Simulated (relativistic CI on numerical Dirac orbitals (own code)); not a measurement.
# Electric-dipole transitions in Sg¹⁰⁵⁺

Calculated at this level of theory: Dirac equation for one electron, model QED (radiative potential, 1s self-energy scaled to tabulated hydrogen-like ionisation energies) (own radial code, finite nucleus).

Configuration list: 1s, 2s, 2p, 3s, 3p, 3d, 4s, 4p, 4d, 4f, 5s, 5p, 5d, 5f, 5g, 6s, 6p, 6d. Levels of other configurations are missing.

```tsv
λ vac (Å)	Lower	Upper	A (s⁻¹)	log gf	S velocity/length
0.0849	1s 2S_1/2 [1]	2p 2P°_3/2 [4]	6.46e+16	-0.55	1.00
0.3977	2p 2P°_1/2 [2]	3d 2D_3/2 [7]	8.59e+15	-0.09	1.00
0.4136	2p 2P°_3/2 [4]	4d 2D_5/2 [15]	2.61e+15	-0.40	1.00
0.5519	2p 2P°_3/2 [4]	3d 2D_5/2 [9]	7.94e+15	0.34	1.00
1.0639	3d 2D_3/2 [7]	5f 2F°_5/2 [21]	6.06e+14	-0.21	1.00
1.0644	3p 2P°_3/2 [8]	5d 2D_5/2 [22]	4.40e+14	-0.35	1.00
1.1183	3d 2D_5/2 [9]	5f 2F°_7/2 [24]	5.75e+14	-0.06	1.00
1.1643	3p 2P°_1/2 [5]	4d 2D_3/2 [12]	5.55e+14	-0.35	1.00
1.3589	2s 2S_1/2 [3]	2p 2P°_3/2 [4]	4.74e+14	-0.28	1.00
1.5237	3d 2D_3/2 [7]	4f 2F°_5/2 [14]	1.75e+15	0.56	1.00
1.5247	3p 2P°_3/2 [8]	4d 2D_5/2 [15]	8.67e+14	0.26	1.00
1.6247	3d 2D_5/2 [9]	4f 2F°_7/2 [16]	1.73e+15	0.74	1.00
1.8403	3p 2P°_3/2 [8]	4s 2S_1/2 [11]	4.96e+14	-0.30	1.00
3.2752	4d 2D_3/2 [12]	5f 2F°_5/2 [21]	3.10e+14	0.48	1.00
3.2769	4p 2P°_3/2 [13]	5d 2D_5/2 [22]	1.75e+14	0.23	1.00
3.4621	4f 2F°_5/2 [14]	5g 2G_7/2 [23]	5.34e+14	0.89	1.00
3.4628	4d 2D_5/2 [15]	5f 2F°_7/2 [24]	3.26e+14	0.67	1.00
3.5490	4f 2F°_7/2 [16]	5g 2G_9/2 [25]	5.35e+14	1.00	1.00
4.0256	4p 2P°_3/2 [13]	5s 2S_1/2 [18]	1.62e+14	-0.11	1.00
4.4584	3p 2P°_1/2 [5]	3d 2D_3/2 [7]	5.87e+13	-0.15	1.00
4.5535	3s 2S_1/2 [6]	3p 2P°_3/2 [8]	7.88e+13	-0.01	1.00
6.0388	5p 2P°_3/2 [20]	6d 2D_5/2 [30]	5.11e+13	0.22	1.00
7.5101	5p 2P°_3/2 [20]	6s 2S_1/2 [27]	6.34e+13	0.03	1.00
10.775	4p 2P°_1/2 [10]	4d 2D_3/2 [12]	1.78e+13	0.09	1.00
11.000	4s 2S_1/2 [11]	4p 2P°_3/2 [13]	1.92e+13	0.14	1.00
21.440	5p 2P°_1/2 [17]	5d 2D_3/2 [19]	6.22e+12	0.23	1.00
21.883	5s 2S_1/2 [18]	5p 2P°_3/2 [20]	6.25e+12	0.25	1.00
37.617	6p 2P°_1/2 [26]	6d 2D_3/2 [28]	2.54e+12	0.33	1.00
38.386	6s 2S_1/2 [27]	6p 2P°_3/2 [29]	2.47e+12	0.34	1.01
90.430	5p 2P°_3/2 [20]	5d 2D_5/2 [22]	1.09e+11	-0.10	1.00
```

Terms are leading LS components. Brackets give the number of a level in order of energy, since labels repeat. The list gives strong lines, with weight on those to low levels. Levels whose partners in the same complex of configurations lie outside the list can be far off, and so can their lines. Rates are taken at the computed energies, electric ones in the length gauge. A velocity-to-length ratio far from 1 marks an uncertain rate.

Cost: a run of the calculation behind this took 3.8 s of wall time on one thread (processor not recorded).
